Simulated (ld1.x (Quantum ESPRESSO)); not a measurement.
## Scattering properties, TM semilocal potential for fluorine

F (Z = 9), norm-conserving Troullier–Martins (semilocal form), made with ld1.x (Quantum ESPRESSO) 7.5 (LDA (PZ), scalar-relativistic). Core [He], reference 2s2 2p3 (charge +2). Waves: 2s (bound): rc 0.45 bohr; 3d channel at 0.1 Ry: rc 1.65 bohr; 2p (bound): rc 1.70 bohr. Local part: the p channel. Core correction: a·sin(br)/r model core, default radius (core density twice the valence density).

The phase is arctan(r·u′/u) with u = r·R(r), unwrapped; energies in Ry, scanned from -7 to 5 Ry. A pole is an energy at which the radial function vanishes at the test radius. The pseudo phase is shifted by a multiple of π to meet the all-electron one at the reference energy, and phase errors are pseudo minus all-electron; the curves can meet again beyond the range given. Levels narrower than the energy grid can be missing from the lists of poles.

For each channel, where are the poles, and over which energies does the pseudopotential scatter like the atom?

```
channel  radius (bohr)  reference energy (Ry)  poles, all-electron  poles, pseudo  unbroken range about the reference energy with phases within 0.05 rad  phase error 1 Ry above the reference energy (rad)
      s           1.84                  -4.97                -4.61          -4.61                                                              below 0.7                                             -0.000
      p           1.84                  -3.61                -3.25          -3.23                                                             below -1.3                                             +0.017
      d           1.84                   0.10                 3.94           3.99                                                        the whole range                                             +0.001
```

Phases in the s channel:

```csv
E (Ry),all-electron,pseudo
-7.00,1.265,1.265
-6.74,1.244,1.244
-6.48,1.216,1.216
-6.22,1.177,1.177
-5.96,1.113,1.113
-5.70,0.991,0.990
-5.44,0.655,0.655
-5.18,-0.524,-0.524
-4.92,-1.325,-1.325
-4.66,-1.546,-1.546
-4.40,-1.643,-1.643
-4.14,-1.700,-1.700
-3.88,-1.740,-1.740
-3.62,-1.771,-1.772
-3.36,-1.799,-1.799
-3.10,-1.824,-1.825
-2.84,-1.849,-1.850
-2.58,-1.875,-1.876
-2.32,-1.902,-1.903
-2.06,-1.932,-1.934
-1.80,-1.966,-1.968
-1.54,-2.005,-2.007
-1.28,-2.050,-2.054
-1.02,-2.106,-2.111
-0.76,-2.175,-2.182
-0.50,-2.262,-2.273
-0.24,-2.377,-2.392
0.02,-2.528,-2.551
0.28,-2.729,-2.762
0.54,-2.983,-3.028
0.80,-3.273,-3.325
1.06,-3.558,-3.609
1.32,-3.799,-3.844
1.58,-3.986,-4.023
1.84,-4.126,-4.157
2.10,-4.232,-4.258
2.36,-4.313,-4.335
2.62,-4.377,-4.396
2.88,-4.429,-4.446
3.14,-4.471,-4.486
3.40,-4.506,-4.520
3.66,-4.536,-4.549
3.92,-4.561,-4.574
4.18,-4.584,-4.596
4.44,-4.604,-4.616
4.70,-4.621,-4.633
4.96,-4.638,-4.649
```

The calculation behind this took 1.1 s (wall time) on one thread (processor not recorded).
